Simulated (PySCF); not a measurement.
PySCF input file for Se(Cl)(OMe) (CH3ClOSe), SMILES CO[Se]Cl, PBE/def2-TZVP. Coordinates come from a PBE0-D3(BJ)/def2-SVP optimisation. Other conformers were not sampled.

```python
import numpy as np
from pyscf import gto, scf, dft, lo
from pyscf.data import radii
from pyscf.prop.polarizability import rks as pol

mol = gto.M(
    atom='''
    Se   -0.01182915   -0.29064174    0.69052192
    Cl   -1.25494180    1.25325630   -0.25258502
    O     1.38588014   -0.31854884   -0.40249663
    C     1.19374030   -0.93469007   -1.66146277
    H     0.48862084   -0.35470929   -2.27972050
    H     2.17725690   -0.94445157   -2.15290013
    H     0.82084095   -1.96784616   -1.56242972
    ''',
    basis='def2-TZVP',
    charge=0,
    spin=0,
    max_memory=1600,
    verbose=4,
)
mf = dft.RKS(mol, xc='pbe').density_fit(auxbasis='def2-universal-jkfit')
mf.grids.level = 3
mf.conv_tol = 1e-10
mf.max_cycle = 100
mf.kernel()
mf.analyze()

# [left out here: the lines that compute and print the populations, bond orders and multipoles]
```

Log of the run:

```
[...]
MO #52  energy= 0.325248407094191  occ= 0
MO #53  energy= 0.333562870522063  occ= 0
MO #54  energy= 0.350669270519779  occ= 0
MO #55  energy= 0.379995288644819  occ= 0
MO #56  energy= 0.38219024853183   occ= 0
MO #57  energy= 0.392475325404845  occ= 0
MO #58  energy= 0.409310702494658  occ= 0
MO #59  energy= 0.419410589120141  occ= 0
MO #60  energy= 0.432711672364404  occ= 0
MO #61  energy= 0.485328274683539  occ= 0
MO #62  energy= 0.505748725890419  occ= 0
MO #63  energy= 0.515877667970712  occ= 0
MO #64  energy= 0.537801352811323  occ= 0
MO #65  energy= 0.567086873094892  occ= 0
MO #66  energy= 0.594560818509184  occ= 0
MO #67  energy= 0.659334365906332  occ= 0
MO #68  energy= 0.699606870574684  occ= 0
MO #69  energy= 0.737993430009932  occ= 0
MO #70  energy= 0.802375498103522  occ= 0
MO #71  energy= 0.877834053044101  occ= 0
MO #72  energy= 0.889956859321956  occ= 0
MO #73  energy= 0.927602387226714  occ= 0
MO #74  energy= 0.958899696631974  occ= 0
MO #75  energy= 1.05377692289709   occ= 0
MO #76  energy= 1.06993499162245   occ= 0
MO #77  energy= 1.09237961027876   occ= 0
MO #78  energy= 1.10644374870847   occ= 0
MO #79  energy= 1.11797842725858   occ= 0
MO #80  energy= 1.20026913760216   occ= 0
MO #81  energy= 1.21402846834867   occ= 0
MO #82  energy= 1.24866409401951   occ= 0
MO #83  energy= 1.29803138999762   occ= 0
MO #84  energy= 1.3068413617544    occ= 0
MO #85  energy= 1.32961692162586   occ= 0
MO #86  energy= 1.33783494660027   occ= 0
MO #87  energy= 1.35954654145021   occ= 0
MO #88  energy= 1.40511093684118   occ= 0
MO #89  energy= 1.42760790553423   occ= 0
MO #90  energy= 1.46160469742635   occ= 0
MO #91  energy= 1.4971361437435    occ= 0
MO #92  energy= 1.52220991014405   occ= 0
MO #93  energy= 1.59502407593706   occ= 0
MO #94  energy= 1.64807571650366   occ= 0
MO #95  energy= 1.6697564163067    occ= 0
MO #96  energy= 1.67367409308924   occ= 0
MO #97  energy= 1.71191163279508   occ= 0
MO #98  energy= 1.73249706063876   occ= 0
MO #99  energy= 1.7602151512189    occ= 0
MO #100 energy= 1.77115734902356   occ= 0
MO #101 energy= 1.78037803576276   occ= 0
MO #102 energy= 1.81443998423081   occ= 0
MO #103 energy= 1.85274467999594   occ= 0
MO #104 energy= 1.91589841804412   occ= 0
MO #105 energy= 1.98635672152031   occ= 0
MO #106 energy= 1.99687521815593   occ= 0
MO #107 energy= 2.00279018576947   occ= 0
MO #108 energy= 2.02066282408394   occ= 0
MO #109 energy= 2.04040342560611   occ= 0
MO #110 energy= 2.05972639127575   occ= 0
MO #111 energy= 2.09043216694095   occ= 0
MO #112 energy= 2.12940426982391   occ= 0
MO #113 energy= 2.14414597034298   occ= 0
MO #114 energy= 2.16082110524966   occ= 0
MO #115 energy= 2.18185141541643   occ= 0
MO #116 energy= 2.19763690343317   occ= 0
MO #117 energy= 2.23379786743593   occ= 0
MO #118 energy= 2.260905071243     occ= 0
MO #119 energy= 2.2805280783401    occ= 0
MO #120 energy= 2.3231740123579    occ= 0
MO #121 energy= 2.43939880004165   occ= 0
MO #122 energy= 2.44526816586253   occ= 0
MO #123 energy= 2.54671690258517   occ= 0
MO #124 energy= 2.65531753296641   occ= 0
MO #125 energy= 2.72058851496327   occ= 0
MO #126 energy= 2.83330762128259   occ= 0
MO #127 energy= 2.85852435191969   occ= 0
MO #128 energy= 2.92896961460468   occ= 0
MO #129 energy= 2.9766085924261    occ= 0
MO #130 energy= 3.09161744410832   occ= 0
MO #131 energy= 3.16232811996652   occ= 0
MO #132 energy= 3.21234985392503   occ= 0
MO #133 energy= 3.27897006123086   occ= 0
MO #134 energy= 3.28203520216334   occ= 0
MO #135 energy= 3.3710031360644    occ= 0
MO #136 energy= 3.40900641032586   occ= 0
MO #137 energy= 3.430702798111     occ= 0
MO #138 energy= 3.44471582536894   occ= 0
MO #139 energy= 3.48245033517624   occ= 0
MO #140 energy= 3.4955567372172    occ= 0
MO #141 energy= 3.58641331705987   occ= 0
MO #142 energy= 3.96343574582934   occ= 0
MO #143 energy= 4.02762324972165   occ= 0
MO #144 energy= 4.08906753939915   occ= 0
MO #145 energy= 4.24132741155733   occ= 0
MO #146 energy= 4.34661345406324   occ= 0
MO #147 energy= 5.04951292712204   occ= 0
MO #148 energy= 5.05836002490252   occ= 0
MO #149 energy= 5.23145166903543   occ= 0
MO #150 energy= 5.24930349086862   occ= 0
MO #151 energy= 5.57154308487019   occ= 0
MO #152 energy= 5.67701782919714   occ= 0
MO #153 energy= 5.74437339200782   occ= 0
MO #154 energy= 6.30147863791766   occ= 0
MO #155 energy= 6.32704665738161   occ= 0
MO #156 energy= 6.54311766003368   occ= 0
MO #157 energy= 6.55655124939971   occ= 0
MO #158 energy= 6.82153028947894   occ= 0
MO #159 energy= 7.03575590336538   occ= 0
MO #160 energy= 10.5049666713527   occ= 0
MO #161 energy= 10.5227032040547   occ= 0
MO #162 energy= 10.7994159397573   occ= 0
MO #163 energy= 21.9902369093579   occ= 0
MO #164 energy= 24.4033946440376   occ= 0
MO #165 energy= 43.2524771650786   occ= 0
 ** Mulliken pop on meta-lowdin orthogonal AOs  **
 ** Mulliken pop  **
pop of  0 Se 1s           1.99997
pop of  0 Se 2s           1.99959
pop of  0 Se 3s           1.99862
pop of  0 Se 4s           1.85732
pop of  0 Se 5s           0.00501
pop of  0 Se 6s           0.00158
pop of  0 Se 2px          1.99998
pop of  0 Se 2py          1.99998
pop of  0 Se 2pz          1.99998
pop of  0 Se 3px          1.99972
pop of  0 Se 3py          1.99976
pop of  0 Se 3pz          1.99975
pop of  0 Se 4px          0.95984
pop of  0 Se 4py          1.40146
pop of  0 Se 4pz          1.24789
pop of  0 Se 5px          0.01151
pop of  0 Se 5py          0.00704
pop of  0 Se 5pz          0.00445
pop of  0 Se 6px          0.00158
pop of  0 Se 6py          0.00030
pop of  0 Se 6pz          0.00071
pop of  0 Se 3dxy         1.99981
pop of  0 Se 3dyz         1.99981
pop of  0 Se 3dz^2        1.99981
pop of  0 Se 3dxz         1.99978
pop of  0 Se 3dx2-y2      1.99980
pop of  0 Se 4dxy         0.01110
pop of  0 Se 4dyz         0.00633
pop of  0 Se 4dz^2        0.00733
pop of  0 Se 4dxz         0.00688
pop of  0 Se 4dx2-y2      0.00733
pop of  0 Se 5dxy         0.00027
pop of  0 Se 5dyz         0.00012
pop of  0 Se 5dz^2        0.00041
pop of  0 Se 5dxz         0.00039
pop of  0 Se 5dx2-y2      0.00033
pop of  0 Se 6dxy         0.00003
pop of  0 Se 6dyz         0.00003
pop of  0 Se 6dz^2        0.00003
pop of  0 Se 6dxz         0.00006
pop of  0 Se 6dx2-y2      0.00003
pop of  0 Se 4f-3         0.00087
pop of  0 Se 4f-2         0.00111
pop of  0 Se 4f-1         0.00039
pop of  0 Se 4f+0         0.00043
pop of  0 Se 4f+1         0.00075
pop of  0 Se 4f+2         0.00049
pop of  0 Se 4f+3         0.00075
pop of  1 Cl 1s           1.99999
pop of  1 Cl 2s           1.99964
pop of  1 Cl 3s           1.93035
pop of  1 Cl 4s           0.00170
pop of  1 Cl 5s           0.00021
pop of  1 Cl 2px          1.99988
pop of  1 Cl 2py          1.99988
pop of  1 Cl 2pz          1.99989
pop of  1 Cl 3px          1.75558
pop of  1 Cl 3py          1.67251
pop of  1 Cl 3pz          1.83524
pop of  1 Cl 4px          0.00190
pop of  1 Cl 4py          0.00212
pop of  1 Cl 4pz          0.00154
pop of  1 Cl 5px          0.00018
pop of  1 Cl 5py          0.00023
pop of  1 Cl 5pz          0.00016
pop of  1 Cl 6px          0.00012
pop of  1 Cl 6py          0.00011
pop of  1 Cl 6pz          0.00012
pop of  1 Cl 3dxy         0.00537
pop of  1 Cl 3dyz         0.00370
pop of  1 Cl 3dz^2        0.00263
pop of  1 Cl 3dxz         0.00343
pop of  1 Cl 3dx2-y2      0.00479
pop of  1 Cl 4dxy         0.00023
pop of  1 Cl 4dyz         0.00020
pop of  1 Cl 4dz^2        0.00015
pop of  1 Cl 4dxz         0.00011
pop of  1 Cl 4dx2-y2      0.00018
pop of  1 Cl 4f-3         0.00026
pop of  1 Cl 4f-2         0.00042
pop of  1 Cl 4f-1         0.00018
pop of  1 Cl 4f+0         0.00016
pop of  1 Cl 4f+1         0.00010
pop of  1 Cl 4f+2         0.00015
pop of  1 Cl 4f+3         0.00033
pop of  2 O 1s            1.99993
pop of  2 O 2s            1.70339
pop of  2 O 3s            0.00459
pop of  2 O 4s            0.00086
pop of  2 O 5s            0.00007
pop of  2 O 2px           1.57035
pop of  2 O 2py           1.77135
pop of  2 O 2pz           1.38062
pop of  2 O 3px           0.00329
pop of  2 O 3py           0.00526
pop of  2 O 3pz           0.00380
pop of  2 O 4px           0.00060
pop of  2 O 4py           0.00021
pop of  2 O 4pz           0.00022
pop of  2 O 3dxy          0.00230
pop of  2 O 3dyz          0.00159
pop of  2 O 3dz^2         0.00136
pop of  2 O 3dxz          0.00282
pop of  2 O 3dx2-y2       0.00307
pop of  2 O 4dxy          0.00024
pop of  2 O 4dyz          0.00011
pop of  2 O 4dz^2         0.00007
pop of  2 O 4dxz          0.00027
pop of  2 O 4dx2-y2       0.00033
pop of  2 O 4f-3          0.00003
pop of  2 O 4f-2          0.00009
pop of  2 O 4f-1          0.00022
pop of  2 O 4f+0          0.00016
pop of  2 O 4f+1          0.00014
pop of  2 O 4f+2          0.00019
pop of  2 O 4f+3          0.00005
pop of  3 C 1s            1.99985
pop of  3 C 2s            1.03162
pop of  3 C 3s            0.00416
pop of  3 C 4s            0.00136
pop of  3 C 5s            0.00009
pop of  3 C 2px           1.15286
pop of  3 C 2py           1.08012
pop of  3 C 2pz           0.84889
pop of  3 C 3px           0.00361
pop of  3 C 3py           0.00459
pop of  3 C 3pz           0.00618
pop of  3 C 4px           0.00042
pop of  3 C 4py           0.00033
pop of  3 C 4pz           0.00061
pop of  3 C 3dxy          0.00122
pop of  3 C 3dyz          0.00229
pop of  3 C 3dz^2         0.00243
pop of  3 C 3dxz          0.00202
pop of  3 C 3dx2-y2       0.00127
pop of  3 C 4dxy          0.00017
pop of  3 C 4dyz          0.00006
pop of  3 C 4dz^2         0.00006
pop of  3 C 4dxz          0.00027
pop of  3 C 4dx2-y2       0.00015
pop of  3 C 4f-3          0.00017
pop of  3 C 4f-2          0.00026
pop of  3 C 4f-1          0.00056
pop of  3 C 4f+0          0.00031
pop of  3 C 4f+1          0.00007
pop of  3 C 4f+2          0.00038
pop of  3 C 4f+3          0.00054
pop of  4 H 1s            0.87149
pop of  4 H 2s            0.00486
pop of  4 H 3s            0.00289
pop of  4 H 2px           0.00037
pop of  4 H 2py           0.00033
pop of  4 H 2pz           0.00033
pop of  5 H 1s            0.85484
pop of  5 H 2s            0.00534
pop of  5 H 3s            0.00281
pop of  5 H 2px           0.00058
pop of  5 H 2py           0.00007
pop of  5 H 2pz           0.00021
pop of  6 H 1s            0.87841
pop of  6 H 2s            0.00485
pop of  6 H 3s            0.00281
pop of  6 H 2px           0.00017
pop of  6 H 2py           0.00068
pop of  6 H 2pz           0.00018
 [note: PySCF takes these on meta-Lowdin orbitals]
 ** Mulliken atomic charges  **
charge of    0Se =      0.45948
charge of    1Cl =     -0.22375
charge of    2O =     -0.45759
charge of    3C =     -0.14693
charge of    4H =      0.11973
charge of    5H =      0.13615
charge of    6H =      0.11291
Dipole moment(X, Y, Z, Debye):  0.48019, -1.59814, -0.75733
Mulliken charges [ 0.2728 -0.199  -0.2602 -0.207   0.1355  0.1354  0.1225] spin [0. 0. 0. 0. 0. 0. 0.]
lowdin charges [ 1.561e-01 -1.000e-04 -6.290e-02 -4.181e-01  1.056e-01  1.173e-01
  1.022e-01] spin [0. 0. 0. 0. 0. 0. 0.]
meta_lowdin charges [ 0.4595 -0.2238 -0.4576 -0.1469  0.1197  0.1362  0.1129] spin [0. 0. 0. 0. 0. 0. 0.]
IAO charges [ 0.48   -0.2311 -0.4762 -0.2275  0.1477  0.1665  0.1407] spin [0. 0. 0. 0. 0. 0. 0.]
bond order Se1-Cl2: Mayer 1.062, Wiberg (Lowdin) 1.637
bond order Se1-O3: Mayer 1.085, Wiberg (Lowdin) 1.602
bond order Cl2-O3: Mayer 0.073, Wiberg (Lowdin) 0.118
bond order Se1-C4: Mayer 0.038, Wiberg (Lowdin) 0.247
bond order O3-C4: Mayer 0.964, Wiberg (Lowdin) 1.562
bond order C4-H5: Mayer 0.961, Wiberg (Lowdin) 0.938
bond order C4-H6: Mayer 0.953, Wiberg (Lowdin) 0.928
bond order C4-H7: Mayer 0.963, Wiberg (Lowdin) 0.939
dipole / D [ 0.4802 -1.5981 -0.7573] traceless quadrupole (Buckingham) / D A [[-3.0418 -2.0464 -3.5885]
 [-2.0464 -1.1367  0.329 ]
 [-3.5885  0.329   4.1785]]
ESP charges [ 0.1349 -0.1167 -0.1958 -0.068   0.0658  0.1096  0.0701]
Isotropic polarizability 56.2022664428
Polarizability anisotropy 2.48094124052
 [note: PySCF takes this from the diagonal elements only, so it depends on the orientation; with the off-diagonal elements (xy -15.31, xz -5.30, yz -0.35 bohr^3) the molecule's true anisotropy is far larger]
```

The calculation finished and met its thresholds.
